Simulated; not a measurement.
The gradient vanishes at this geometry of S3Si2.

```xyz
5

S      1.4526    -0.2279    -0.1366
Si     0.0000     1.6286    -0.4454
S     -1.4526    -0.2279    -0.1366
S      0.0000    -1.5482    -0.9277
Si     0.0000     0.3755     1.6461
```
Charge 0, spin multiplicity 1.

### Question
Minimum or saddle, according to PBE-D3(BJ)/def2-TZVP, restricted?

### Answer
Minimum. Vibrational wavenumbers (cm⁻¹): 164, 215, 275, 282, 314, 330 (the lowest ones). The finite-difference Hessian keeps the D3 coordination weights fixed. Another start of this set ends 56.5 kcal/mol lower at this level (planar, 5 bonds (3 S with 2 neighbours, 2 Si with 2 neighbours); C2v). The multiplicity was held at 1; other spin states were not compared, and one may lie lower.
